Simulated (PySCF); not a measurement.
Run record: geometry optimisation, `C[Se][C@H](C)CF`.

Method: PBE0-D3(BJ)/def2-SVP geometry optimisation, gas phase (PySCF 2.14.0). Start geometry: GFN2-xTB. The input is one job of a driver script: a line of settings, then coordinates in Å.

Input:
```
{"job": {"xc": "PBE0", "basis": "def2-SVP", "d3": "d3bj", "grid": 1, "kind": "geom"}, "charge": 0, "multiplicity": 1}
C      2.470750     0.304193    -0.007151
Se     1.179101    -1.158800     0.108681
C     -0.459101    -0.091306    -0.277399
C     -0.881736     0.750498     0.912180
C     -1.540660    -1.077303    -0.686478
F     -2.659669    -0.403049    -1.109939
H      3.459031    -0.133921     0.103504
H      2.382182     0.781943    -0.979913
H      2.291507     1.018427     0.792220
H     -0.206789     0.545798    -1.131392
H     -1.788073     1.300506     0.664229
H     -0.107744     1.466870     1.178654
H     -1.083646     0.115951     1.773358
H     -1.846002    -1.704268     0.158334
H     -1.213566    -1.707551    -1.520800
```

Q: Estimate the output.

A: 
```
step   0  E = -2658.18403339  max force = 0.012121
step   1  E = -2658.18515886  max force = 0.004071
step   2  E = -2658.18543127  max force = 0.001704
step   3  E = -2658.18551935  max force = 0.000778
step   4  E = -2658.18558672  max force = 0.001282
step   5  E = -2658.18565770  max force = 0.001729
step   6  E = -2658.18568428  max force = 0.000903
step   7  E = -2658.18569361  max force = 0.000179
optimisation converged
```

Energies in Eh; «max force» is the largest Cartesian gradient component in Eh/bohr.

Q: How much energy does the optimisation release, in eV?

A: E(step 0) − E(last step) = 0.001660 Eh, which is 0.045 eV.

Q: Give the first gradient maximum in eV/Å.

A: With 1 Eh/bohr = 51.422 eV/Å, 0.623 eV/Å.

In short: final energy -2658.18569 Eh after 7 steps; dipole 1.62 D.

Q: Where do the atoms end?

A: 0.056 Å rms from the input after alignment:
```
atom  x, y, z in Å
C1     2.4462   -0.1375    0.2214
Se2    0.9391   -1.3581    0.2074
C3    -0.4259   -0.0344   -0.2985
C4    -0.8313    0.8708    0.8484
C5    -1.6003   -0.7990   -0.8755
F6    -2.5638    0.0853   -1.2987
H7     3.3349   -0.7335    0.4695
H8     2.5843    0.3172   -0.7691
H9     2.3174    0.6425    0.9838
H10    0.0220    0.5575   -1.1139
H11   -1.5930    1.5886    0.5057
H12    0.0240    1.4419    1.2376
H13   -1.2545    0.2847    1.6787
H14   -2.0492   -1.4600   -0.1118
H15   -1.2827   -1.4150   -1.7327
```

Rough CPU time on one thread of a shared machine: about 70 s.
Labels such as C1 count atoms from 1, the log's own numbers from 0.

The PBE0-D3(BJ)/def2-SVP geometry optimisation behind this (15 atoms in its input) took 68 s on one thread (processor not recorded).
